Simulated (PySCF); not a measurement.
## Spinor energies of U⁴⁷⁺ (uranium, charge +47)

Start: [Kr] 4d9; 4d3/2 filled at m_j = -1/2, +1/2, +3/2; 4d5/2 filled at m_j = -5/2, -3/2, -1/2, +1/2, +3/2, +5/2. Calculated with PySCF 2.14 in an even-tempered Gaussian basis (16 s from 6.6 bohr⁻², ratio 2.8; 14 p from 8.5 bohr⁻², ratio 2.8; 9 d from 8.5 bohr⁻², ratio 2.8; 3 f from 37 bohr⁻², ratio 3): generalised Hartree-Fock with the X2C-1e Hamiltonian and a Gaussian nucleus; one run each with spin-orbit coupling (SO) screened by Boettger's factors, then bare. This is a chosen level, not necessarily the ground level.

```tsv
spinor shell	electrons	ε, screened SO (eV)	ε, bare SO (eV)	weight of nominal j (bare SO)	rms radius, bare SO (bohr)
1s1/2	2	-118463.4	-118459.2	1.000	0.0153
2s1/2	2	-24117.0	-24115.7	1.000	0.0619
2p1/2	2	-23311.9	-23395.7	1.000	0.0517
2p3/2	4	-19485.9	-19464.9	1.000	0.0615
3s1/2	2	-7789.1	-7788.7	1.000	0.157
3p1/2	2	-7427.4	-7446.7	1.000	0.149
3p3/2	4	-6518.8	-6513.8	1.000	0.167
3d3/2	4	-5958.4	-5972.6	1.000	0.144
3d5/2	6	-5775.9	-5767.2	1.000	0.150
4s1/2	2	-3408.6	-3408.5	1.000	0.324
4p1/2	2	-3241.0	-3247.1	1.000	0.322
4p3/2	4	-2955.2	-2953.5	1.000	0.357
4d3/2	3	-2708.3	-2712.8	1.000	0.339
4d5/2	6	-2651.2	-2648.5	1.000	0.349
```

| quantity | screened SO | bare SO |
| --- | --- | --- |
| E (hartree) | -26559.45080 | -26563.92202 |
| M_J | 3/2 | 3/2 |
| ⟨J²⟩ | 3.750 | 3.750 |
| ⟨L²⟩ | 6.233 | 6.247 |
| ⟨S²⟩ | 0.982 | 0.996 |

Each row is a mean over spinors that exchange with the open shell spreads.

Breit and QED terms are absent; they matter most for the inner s and p1/2 levels.

Densities and radii are taken from the X2C orbitals without a picture-change correction, which distorts them close to the nucleus.
